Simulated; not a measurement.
Mn IV, configuration [Ar] 3d3.75 4s0.25 (fractional occupations, a model configuration). Calculated with a radial shooting solver on a logarithmic mesh with Libxc functionals: scalar-relativistic Kohn-Sham, PBE, spin-polarised, spherical densities, point nucleus; open shells are filled with parallel spins first.

Local quantities along the radius. ELF = 1/(1 + alpha^2) is the electron localisation function; alpha = (tau - tau_W)/tau_unif compares the Pauli kinetic energy density with that of the uniform gas (summed over spins). tau is taken from the large components.

```
   r/bohr * ELF (the largest magnitude, 1, reaches the edge; | marks zero)
 0.003895 |                                                      *
 0.005071 |                                                      *
 0.006604 |                                                      *
 0.008599 |                                                      *
   0.0112 |                                                      *
  0.01458 |                                                      *
  0.01898 |                                                      *
  0.02492 |                                                      *
  0.03245 |                                                     *
  0.04225 |                                                   *
  0.05502 |                                            *
  0.07164 |                          *
  0.09328 |              *
   0.1215 |                    *
   0.1582 |                                    *
   0.2059 |                                            *
   0.2703 |                                          *
    0.352 |                    *
   0.4583 |        *
   0.5968 |                            *
   0.7771 |                                           *
    1.012 |                                          *
    1.318 |                             *
    1.716 |           *
    2.234 |    *
    2.932 |  *
    3.818 | *
    4.972 |*
```

On this mesh the ELF has minima near r = 0.093, 0.46 bohr, which separate the shells, and maxima near 0.24 (0.83), 0.89 (0.81).

Time and hardware: the calculation behind this took 0.22 s of wall time on one thread (processor not recorded).
